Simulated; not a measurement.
The numbers below are computed, except where a source is named.
Cm82.375+, configuration [He] 2s(up 1, down 0.625) 2p6 3s2 3p2 (fractional occupations, a model configuration). Code: a radial shooting solver on a logarithmic mesh with Libxc functionals. Model: scalar-relativistic Kohn-Sham, PBE, spin-polarised, spherical densities, finite nucleus; open shells are filled with parallel spins first (spin-orbit coupling, left out, can overturn this in heavy ions); Fermi nuclear charge, rms radius 5.8153 fm.

Unscreened Slater integrals over Kohn-Sham orbitals (eV). They are taken over the spin-up orbitals.

integral,value
"F0(3p,3p)",186.10
"F2(3p,3p)",92.252
"F0(3p,3s)",187.11
"G1(3p,3s)",121.45
"F0(3p,2p)",246.47
"F2(3p,2p)",64.576
"G0(3p,2p)",26.316
"G2(3p,2p)",29.185
"F0(3p,2s)",242.21
"G1(3p,2s)",21.104
"F0(3s,3s)",188.63
"F0(3s,2p)",245.58
"G1(3s,2p)",26.666
"F0(3s,2s)",243.28
"G0(3s,2s)",21.789
"F0(2p,2p)",497.45
"F2(2p,2p)",233.46
"F0(2p,2s)",476.41
"G1(2p,2s)",278.41
"F0(2s,2s)",464.76

Derived for the open shells (J is the average intra-shell exchange parameter used in DFT+U). 3p: J = F2/5 = 18.45 eV.

The calculation behind this needed 0.15 s on one thread (processor not recorded).
